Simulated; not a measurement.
Input file for `C[N](C)[Sn]([OH])([N](C)C)[N](C)C`:

```yaml
crystal:
  periodic: [false, false, false]
  atoms:
    - {symbol: C, position_ang: [-1.255743, 2.017576, -1.861492]}
    - {symbol: N, position_ang: [-1.369406, 0.846367, -1.029297]}
    - {symbol: C, position_ang: [-2.560016, 0.823370, -0.217899]}
    - {symbol: Sn, position_ang: [0.285377, -0.106599, -0.420209]}
    - {symbol: O, position_ang: [1.467627, -0.232655, -1.995838]}
    - {symbol: N, position_ang: [1.370999, 0.796704, 1.007399]}
    - {symbol: C, position_ang: [2.789958, 0.535352, 1.071948]}
    - {symbol: C, position_ang: [1.031586, 2.151667, 1.370808]}
    - {symbol: N, position_ang: [-0.354401, -1.873453, 0.283080]}
    - {symbol: C, position_ang: [-1.025341, -2.780354, -0.613899]}
    - {symbol: C, position_ang: [0.384204, -2.536681, 1.328381]}
    - {symbol: H, position_ang: [-1.244297, 2.957076, -1.284673]}
    - {symbol: H, position_ang: [-2.103960, 2.076680, -2.557645]}
    - {symbol: H, position_ang: [-0.342360, 1.977949, -2.459801]}
    - {symbol: H, position_ang: [-2.587618, -0.079407, 0.396773]}
    - {symbol: H, position_ang: [-2.641358, 1.694311, 0.453618]}
    - {symbol: H, position_ang: [-3.456860, 0.822336, -0.853161]}
    - {symbol: H, position_ang: [1.106902, -0.784858, -2.693591]}
    - {symbol: H, position_ang: [3.154069, 0.689341, 2.097058]}
    - {symbol: H, position_ang: [3.381485, 1.185121, 0.408742]}
    - {symbol: H, position_ang: [3.010536, -0.499166, 0.797353]}
    - {symbol: H, position_ang: [-0.045446, 2.318752, 1.287102]}
    - {symbol: H, position_ang: [1.538427, 2.908946, 0.750567]}
    - {symbol: H, position_ang: [1.312501, 2.345576, 2.414978]}
    - {symbol: H, position_ang: [-1.597191, -2.227755, -1.364852]}
    - {symbol: H, position_ang: [-1.737035, -3.407101, -0.058963]}
    - {symbol: H, position_ang: [-0.338108, -3.462430, -1.141531]}
    - {symbol: H, position_ang: [0.854678, -1.801887, 1.985901]}
    - {symbol: H, position_ang: [1.168863, -3.210687, 0.947096]}
    - {symbol: H, position_ang: [-0.293573, -3.144889, 1.943247]}
basis:
  gaussian: {orbitals: def2-TZVPP}
correlation: {method: ccsd_t}
output: {orbitals: {seedname: orbitals}}
```

```sh
$ dft run in.yaml --threads 11 --pin off --events-out ev --progress --plain --max-ram 174080MiB --backend cuda --devices 0, --max-vram 75GiB
```

Log, shortened:

```
Functional definition: HF
3855 factors; integrals over basis functions are off by at most 9.3e-4 eV
mean field evaluation 1: about -18765.2146 eV, gradient 6.6e1 eV
mean field evaluation 2: about -18765.8025 eV, gradient 6.6e1 eV
mean field evaluation 4: about -18775.6538 eV, gradient 7.5e0 eV
mean field evaluation 8: about -18775.8212 eV, gradient 4.5e-1 eV
mean field evaluation 16: about -18775.8226 eV, gradient 1.3e-6 eV
mean field -18775.82264981 eV, -689.9987556710 hartree, gradient 1.3e-6 eV, S^2 0.000000; 0 other end points of the search recorded, 0 dependent functions left out
14 core orbitals not correlated: weight in the atoms' cores, before any rotation towards them, 1.000 or more for the frozen orbitals, at most 0.000 for the correlated occupied ones
reference -18775.82264981 eV, -689.9987556710 hartree; 39, 39 occupied and 573, 573 virtual orbitals, 3855 factors
second order -61.87543922 eV of doubles, -0.00000000 eV of singles
cycle   1  -62.04729436 eV  change   -1.7e-1 eV  update   1.7e-1
cycle   2  -63.54294894 eV  change    -1.5e0 eV  update   5.0e-2
cycle   3  -63.87905241 eV  change   -3.4e-1 eV  update   2.7e-2
cycle   4  -63.85581417 eV  change    2.3e-2 eV  update   6.7e-3
cycle   5  -63.85245203 eV  change    3.4e-3 eV  update   3.6e-3
cycle   6  -63.85482753 eV  change   -2.4e-3 eV  update   1.3e-3
cycle   7  -63.85416747 eV  change    6.6e-4 eV  update   6.2e-4
cycle   8  -63.85389843 eV  change    2.7e-4 eV  update   2.1e-4
cycle   9  -63.85400823 eV  change   -1.1e-4 eV  update   1.1e-4
cycle  10  -63.85400313 eV  change    5.1e-6 eV  update   4.3e-5
perturbative correction -2.54192814 eV, -0.0934141361 hartree
Total energy: -18842.21858108 eV, -692.4387611401 hartree
```

Hardware: 11 threads of an AMD EPYC 7R13 on a shared host and a whole NVIDIA H100 80 GB. Wall time 2.1 min, peak host memory 3.8 GiB.

Correlation energy per correlated electron: -0.851 eV. T1 diagnostic: 0.0124.
